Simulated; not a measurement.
The numbers below are computed, except where a source is named.
Es92+, 7 electrons, occupied as [He] 2s2 2p3.

Code: a radial shooting solver on a logarithmic mesh with Libxc functionals. Model: non-relativistic Kohn-Sham, PBE, spin-polarised, spherical densities, point nucleus; open shells are filled with parallel spins first (spin-orbit coupling, left out, can overturn this in heavy ions); relativity is left out, which matters for an element this heavy.

Energy parts (eV):
part                      energy
total                 -421764.28
kinetic                421758.06
electron-nucleus      -855007.03
Hartree                 14851.35
exchange-correlation    -3366.67

Orbitals (lengths in bohr, moments of r in powers of bohr; <r^-3> diverges for s and p1/2; r(max) is where P^2 peaks; r(90%) holds 90 % of the orbital's charge):
| orbital | occ. | eigenvalue (eV) | <r^-3> | r(max) | r(90%) | <1/r> |
|---|---|---|---|---|---|---|
| 1s up | 1 | -128128.2 | - | 0.01013 | 0.0271 | 98.53 |
| 1s down | 1 | -128058.0 | - | 0.01013 | 0.0271 | 98.58 |
| 2s up | 1 | -30567.00 | - | 0.05390 | 0.0946 | 24.10 |
| 2s down | 1 | -30453.35 | - | 0.05397 | 0.0948 | 24.03 |
| 2p up | 3 | -30225.92 | 37470 | 0.04153 | 0.0835 | 24.05 |
| 2p down | 0 | -30083.80 | 37360 | 0.04160 | 0.0837 | 24.01 |
| 3s up | 0 | -13299.63 | - | 0.1366 | 0.204 | 10.54 |
| 3s down | 0 | -13268.46 | - | 0.1369 | 0.204 | 10.52 |
| 3p up | 0 | -13179.98 | 10730 | 0.1265 | 0.195 | 10.51 |
| 3p down | 0 | -13144.13 | 10710 | 0.1267 | 0.195 | 10.49 |

The highest occupied level is 2p up at -30226 eV. Virial ratio -V/T = 2.00001. The density falls to 0.001 e/bohr^3 at r = 0.24 bohr. The electron density at the nucleus is 6.852e+05 e/bohr^3.

Timing: the calculation behind this took 0.1 s of wall time on one thread (processor not recorded).
